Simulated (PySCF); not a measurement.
**Md²⁺: fine-structure interval**

Md²⁺ [Rn] 5f13 [5f5/2^6 5f7/2^7, M_J = 7/2] → Md²⁺ [Rn] 5f13 [5f5/2^5 5f7/2^8, M_J = 5/2], as a difference of total energies. Calculation: PySCF 2.14, in dyall-v2z (26s23p17d12f2g, 282 functions); the two-component X2C-1e Hamiltonian. Correlated levels: [Kr] 4d10 4f14 frozen; the 180 highest virtual spinors dropped. "Screened" scales the spin-orbit matrix elements by Boettger's factors to mimic the two-electron term; Breit and QED terms are absent.

```json
{"method": "GHF (screened spin-orbit)", "fine-structure interval (cm⁻¹)": "17319"}
{"method": "GMP2 (screened spin-orbit)", "fine-structure interval (cm⁻¹)": "17884"}
{"method": "GHF (bare spin-orbit)", "fine-structure interval (cm⁻¹)": "24328"}
```
